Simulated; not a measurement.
Total energies of Mn(bpy)Br2 (C₁₀H₈Br₂MnN₂) from the program at PBE-D4/def2-TZVP, gas phase (1 Eh = 27.2114 eV = 2625.5 kJ/mol). The reference geometry is relaxed at PBE-D4/def2-SVP.

```xyz
23

Mn   -0.231   -0.656    2.427
N    -1.180    0.521    0.876
C    -2.390    1.093    1.026
C    -3.090    1.657   -0.045
C    -2.519    1.595   -1.327
C    -1.276    0.975   -1.489
C    -0.619    0.446   -0.361
C     0.694   -0.234   -0.420
C     1.562   -0.160   -1.527
C     2.785   -0.836   -1.480
C     3.125   -1.557   -0.323
C     2.222   -1.570    0.745
N     1.032   -0.943    0.690
H    -2.809    1.073    2.045
H    -4.069    2.126    0.126
H    -3.047    2.012   -2.196
H    -0.827    0.883   -2.488
H     1.292    0.440   -2.407
H     3.477   -0.789   -2.334
H     4.079   -2.096   -0.241
H     2.454   -2.083    1.692
Br   -2.127   -1.970    3.058
Br    1.461    0.072    3.952
```

| state | geometry | energy (Eh) |
| --- | --- | --- |
| charge 0 sextet | reference | -6793.48323 |
| charge 1 quintet | reference | -6793.22595 |
| free Mn atom (sextet) | – | -1150.72327 |
| free N atom (quartet) | – | -54.53214 |
| free C atom (triplet) | – | -37.79597 |
| free H atom (doublet) | – | -0.49962 |
| free Br atom (doublet) | – | -2573.72072 |

Single mean-field runs in def2-TZVP are fitted with def2-universal-jkfit.

Q: Work out the vertical ionisation energy to the quintet.

A: E(charge 1 quintet) − E(charge 0 sextet) = -6793.22595 − (-6793.48323) = 0.25728 Eh = 7.00 eV. For comparison, −ε of the highest occupied level of the spin that leaves is 4.64 eV at this level, 2.36 eV less.

Q: What is the binding energy per atom against free atoms?

A: Atoms: 1 × (-1150.72327) + 2 × (-54.53214) + 10 × (-37.79597) + 8 × (-0.49962) + 2 × (-2573.72072) = -6789.18565 Eh. Binding: -6789.18565 − (-6793.48323) = 4.29758 Eh = 116.94 eV, or 5.08 eV for each of 23 atoms (no zero-point energy, no counterpoise term).

At PBE-D4/def2-TZVP the charge 1 quintet is spin-contaminated (final ⟨S²⟩ up to 6.16, 6.00 for a pure state).  The quartet lies 0.31 eV above the sextet at this level but is left out (at the level of its geometry, ⟨S²⟩ 4.21, where a pure state has 3.75).

Cost: of two timed runs behind this (PBE-D4/def2-TZVP single point; inputs of 23 atoms), the shorter took 7 s of wall time and the longer 8.5 s, on one NVIDIA H100 GPU, with 2 threads of AMD EPYC 7R13. Launch command: `dft run in.yaml --threads 2 --pin off --events-out ev --progress --plain --max-ram 32768MiB --backend cuda --devices 0, --max-vram 18GiB`. The hosts and some GPUs were shared with other jobs. The program was a development build.
